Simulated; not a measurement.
Problem. Ds, configuration [Rn] 5f14 6d9 7s1 (a chosen configuration; the ground configuration is not known). Calculated with a radial shooting solver on a logarithmic mesh with Libxc functionals: scalar-relativistic Kohn-Sham, r2SCAN, spin-polarised, spherical densities, finite nucleus; open shells are filled with parallel spins first (spin-orbit coupling, left out, can overturn this in heavy ions); meta-GGA in the generalised Kohn-Sham scheme; Fermi nuclear charge, rms radius 6.05 fm (estimated from 0.836 A^(1/3) + 0.57 fm). Some entries of the table are withheld. Estimate them.

orbital,occ.,eigenvalue (eV),r(max) (bohr)
1s up,1,-183101.6,0.005533
1s down,1,-183101.6,0.005533
2s up,1,-36979.80,0.03554
2s down,1,-36979.75,0.03554
2p up,3,-28144.63,0.03264
2p down,3,-28144.59,0.03264
3s up,1,-9873.663,0.1026
3s down,1,-9873.647,0.1026
3p up,3,-7504.730,0.1105
3p down,3,-7504.714,0.1105
3d up,5,-6005.180,0.09155
3d down,5,-6005.147,0.09155
4s up,1,-2793.915,0.2274
4s down,1,-2793.870,0.2274
4p up,3,-2025.377,0.2528
4p down,3,-2025.339,0.2528
4d up,5,-1451.960,0.2556
4d down,5,-1451.912,0.2556
4f up,7,-912.1636,0.2162
4f down,7,-912.1164,0.2162
5s up,1,-706.3445,0.4557
5s down,1,-706.2385,0.4557
5p up,3,-454.1318,0.5190
5p down,3,-454.0387,0.5190
5d up,5,-247.0622,0.5713
5d down,5,-246.9652,0.5713
6s up,1,-119.7686,0.9136
6s down,1,-119.5194,0.9134
5f up,7,-56.5314,0.6386
5f down,7,-56.3774,0.6385
6p up,3,-54.1604,1.111
6p down,3,-53.5880,1.110
7s up,1,-8.8862,2.220
7s down,0,-7.1178,2.234
6d up,5,-6.3708,(1)
6d down,4,-5.1457,(2)

Solution. 
(1) 6d up r(max) (bohr): 1.496
(2) 6d down r(max) (bohr): 1.480

Cost: the run behind this took 0.47 s of wall time on one thread (processor not recorded).
